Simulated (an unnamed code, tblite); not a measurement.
Cost and result up the ladder for In(NMe2Et)H3 (C₄H₁₄InN) (20 atoms). Charge 0, multiplicity 1. Geometry: r2SCAN-D4/def2-SVP.

```xyz
20

In    0.685   -1.522   -1.542
N     0.296    0.339   -0.062
C     1.612    0.943    0.183
C    -0.576    1.301   -0.747
C    -0.275   -0.111    1.228
C    -1.616   -0.814    1.122
H     1.527    1.822    0.852
H     2.059    1.257   -0.771
H     2.276    0.203    0.651
H    -1.532    0.830   -1.011
H    -0.770    2.189   -0.112
H    -0.090    1.630   -1.677
H     0.466   -0.794    1.674
H    -0.355    0.768    1.904
H    -1.900   -1.195    2.114
H    -1.569   -1.670    0.432
H    -2.421   -0.143    0.785
H     1.813   -0.670   -2.564
H    -0.932   -1.767   -2.143
H     1.304   -2.596   -0.317
```

The unnamed code on 2 threads of AMD EPYC 7R13 on a shared host and a share (18 GiB) of an NVIDIA H100 80GB HBM3; xTB runs through tblite. Times are rough, summed over both states, and most runs start from the orbitals of an earlier one. PBE0-D4/def2-TZVP serves as the yardstick here, not as an exact answer. The other state is a triplet.

In the def2 sets In takes a core potential; there is no spin–orbit coupling. The xTB rows come from tblite.

Run but left out: PBE-D4/def2-TZVP (triplet: an occupied level 0.10 eV above an empty one).

xTB has no spin-polarisation term.

| level | functions | wall time |
| --- | --- | --- |
| GFN2-xTB | 43 | – |
| GFN1-xTB | 57 | – |
| r2SCAN-D4/def2-TZVP | 289 | 28 s |
| PBE0-D4/def2-TZVP | 289 | 30 s |

Task: Estimate what each level gives for the vertical triplet (eV).

Result: 
| level | vertical triplet (eV) | difference from PBE0-D4/def2-TZVP (eV) |
| --- | --- | --- |
| GFN2-xTB | 6.46 | 0.70 |
| GFN1-xTB | 7.29 | 1.54 |
| r2SCAN-D4/def2-TZVP | 5.62 | -0.13 |
| PBE0-D4/def2-TZVP | 5.75 | 0.00 |
